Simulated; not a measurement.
cis-NiMe2(CO)2 (C₄H₆NiO₂), relaxed as a singlet with RKS PBE-D4/def2-SVP, starting from the GFN1-xTB geometry. Force threshold 0.02 eV/Å.

The restricted singlet is unstable towards broken spin symmetry in Hartree–Fock (as tested in another run); at PBE-D4/def2-SVP this wasn't settled.

Start:

```xyz
13

C     1.508   -0.117    0.440
C    -0.431   -0.157   -1.507
C    -2.120    0.263    0.092
C    -0.106    0.303    2.113
Ni   -0.456    0.116    0.451
O    -3.200    0.319   -0.259
O     0.247    0.431    3.187
H     1.979    0.835    0.183
H     1.824   -0.836   -0.316
H     1.974   -0.439    1.371
H     0.470    0.259   -1.959
H    -1.267    0.252   -2.076
H    -0.422   -1.229   -1.718
```

```tsv
step	energy (eV)	largest force component (eV/Å)	SCF passes
1	-49356.3938	2.186	23
2	-49356.6037	0.875	22
3	-49356.6612	0.660	21
4	-49356.6790	0.235	22
5	-49356.6850	0.063	22
6	-49356.6863	0.060	24
7	-49356.6872	0.025	23
8	-49356.6875	0.008	23
```

Force components are those of the run's own axes.

End:

```xyz
13

C     1.561   -0.126    0.346
C    -0.340   -0.184   -1.556
C    -2.162    0.349    0.188
C    -0.220    0.255    2.173
Ni   -0.418    0.106    0.415
O    -3.288    0.511   -0.013
O    -0.040    0.332    3.310
H     1.943    0.833   -0.062
H     1.804   -0.945   -0.356
H     2.056   -0.320    1.317
H     0.538    0.352   -1.965
H    -1.244    0.113   -2.122
H    -0.190   -1.277   -1.675
```

By distances, no bond broke or formed. The bond that changes most is C3–Ni5, from 1.71 to 1.78 Å (atoms count from 1).

No frequencies were taken in this run, so the end may be a saddle point.

Run time 11 s (4 threads of AMD EPYC 7B13 on a shared host).
